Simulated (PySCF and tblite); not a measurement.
Values are calculated unless marked as measured or tabulated.
## Conformer ensemble of C6H7F3O2, numbered as in [O:1]=[C:2]1[CH2:3][C@H:4]([C:5]([F:6])([F:7])[F:8])[CH2:9][CH2:10][O:11]1

The ensemble was built from 60 distance-geometry starts (ETKDG and KDG, MMFF94s, GFN2-xTB) and rests on GFN2-xTB geometries. Weights use B3LYP-D3(BJ)/6-31G* energies plus GFN2-xTB zero-point and thermal terms (modes under about 100 cm⁻¹ blended into free rotors). Symmetry numbers and mirror images are counted. Conformers within 2.5 kcal/mol (GFN2-xTB free energy) were kept, 6 at most. GIAO shieldings: B3LYP/6-31G*. Shifts are against CFCl3 (¹⁹F) at the same level. Programs: PySCF with density fitting and tblite.

The 6-ring runs over atoms 2–3–4–9–10–11.

```json
{"conformer": "1", "shape": "6-ring half-chair (ring torsions 44, -62, 54, -28, 9, -17°)", "symmetry": "C1", "E(GFN2) kcal/mol": "0.32", "E(DFT) kcal/mol": "0.00", "G(298.15 K) kcal/mol": "0.00", "weight %": "64.3", "dipole D": "3.44"}
{"conformer": "2", "shape": "6-ring between boat and twist-boat (ring torsions 35, 16, -61, 51, 5, -50°)", "symmetry": "C1", "E(GFN2) kcal/mol": "0.00", "E(DFT) kcal/mol": "0.24", "G(298.15 K) kcal/mol": "0.74", "weight %": "18.3", "dipole D": "3.00"}
{"conformer": "3", "shape": "6-ring half-chair (ring torsions -40, 57, -52, 29, -11, 17°)", "symmetry": "C1", "E(GFN2) kcal/mol": "1.93", "E(DFT) kcal/mol": "0.63", "G(298.15 K) kcal/mol": "1.02", "weight %": "11.6", "dipole D": "4.48"}
{"conformer": "4", "shape": "6-ring between boat and twist-boat (ring torsions -29, -22, 63, -50, -6, 47°)", "symmetry": "C1", "E(GFN2) kcal/mol": "1.31", "E(DFT) kcal/mol": "1.00", "G(298.15 K) kcal/mol": "1.43", "weight %": "5.8", "dipole D": "4.86"}
```

Weights (%) against temperature:

```
 T (K)     1     2     3    4  S(mix) cal/mol/K
   250  68.8  17.0   9.9  4.3              1.83
298.15  64.3  18.3  11.6  5.8              2.00
   350  60.7  19.2  12.9  7.2              2.13
```

Averaged shifts at 298.15 K. ¹⁹F: -96.2 (F6/F7/F8) ppm.

Coordinates of conformer 1 (Å):

```xyz
18

O     3.072   -0.837    0.341
C     1.901   -0.745    0.106
C     1.122    0.518    0.459
C    -0.247    0.621   -0.207
C    -1.078    1.714    0.453
F    -0.484    2.913    0.383
F    -1.307    1.473    1.751
F    -2.280    1.846   -0.130
C    -0.944   -0.735   -0.097
C    -0.094   -1.747   -0.850
O     1.260   -1.790   -0.423
H     1.755    1.374    0.218
H     1.004    0.502    1.548
H    -0.144    0.905   -1.261
H    -1.942   -0.704   -0.534
H    -1.030   -1.019    0.954
H    -0.472   -2.763   -0.708
H    -0.101   -1.521   -1.924
```

Coordinates of conformer 2 (Å):

```xyz
18

O     2.071   -2.272   -0.694
C     1.498   -1.240   -0.501
C    -0.008   -1.072   -0.637
C    -0.623   -0.355    0.575
C    -1.941    0.289    0.156
F    -2.573    0.860    1.192
F    -2.794   -0.594   -0.376
F    -1.766    1.255   -0.761
C     0.332    0.711    1.142
C     1.417    1.034    0.119
O     2.172   -0.130   -0.174
H    -0.455   -2.055   -0.784
H    -0.182   -0.483   -1.543
H    -0.876   -1.086    1.349
H     0.813    0.328    2.043
H    -0.209    1.619    1.406
H     0.980    1.446   -0.798
H     2.135    1.751    0.520
```

Unscaled ¹⁹F shifts at such levels can be off by tens of ppm; differences between conformers or isomers are more reliable.

Search and properties took 100 s on 1 thread of AMD EPYC 7R13, on a host shared with other jobs (rough), launched as `OMP_NUM_THREADS=1 python ens_run.py task.json out`.


Conformer gaps in 6-31G* on xTB geometries can be 2 kcal/mol off for S=O, P=O and other polar bonds.